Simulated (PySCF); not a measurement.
# AcF: energy against distance

Set-up: Ac ANO-RCC-VDZP, F ANO-RCC-VDZP; spin-free X2C with a Gaussian nucleus (PySCF 2.14). Energies in eV from Ac (6d1 7s2) + F in their ground configurations at the same level. All curves are PBE0. state 1: singlet, about 0.1 electrons in the 5f shell (Mulliken); state 2: triplet, about 0.1 electrons in the 5f shell (Mulliken), a second solution, started from another occupation.

| R (Å) | state 1 | state 2 |
| --- | --- | --- |
| 1.838 | -5.495 | -4.632 |
| 1.923 | -6.173 | -5.345 |
| 2.009 | -6.539 | -5.748 |
| 2.073 | -6.664 | -5.901 |
| 2.137 | -6.695 | -5.958 |
| 2.201 | -6.654 | -5.942 |
| 2.287 | -6.519 | -5.839 |
| 2.393 | -6.264 | -5.619 |
| 2.522 | -5.887 | -5.279 |

Problem. Put a parabola through the three lowest points of the state 1 curve and estimate Re, k and ωe (reduced mass 17.53 u; 1 eV/Å² = 0.16022 mdyn/Å; ωe = 1302.8·√(k/μ) cm⁻¹).

Solution. Through R = 2.073, 2.137, 2.201 Å the second-order coefficient is 8.79 eV/Å², so Re ≈ 2.133 Å, k ≈ 2.82 mdyn/Å and ωe ≈ 522 cm⁻¹. A polynomial fit of higher order to the unrounded PBE0 energies gives Re = 2.130 Å, k = 2.87 mdyn/Å, ωe = 527 cm⁻¹; anharmonicity and rounding make the difference.

The higher-order fit for each curve: state 1: Re = 2.130 Å, ωe = 527 cm⁻¹, De = 6.70 eV; state 2: Re = 2.153 Å, ωe = 505 cm⁻¹, minimum 5.96 eV below the ground-state fragments.

Spin–orbit coupling is left out, which matters for elements this heavy, above all for dissociation energies.
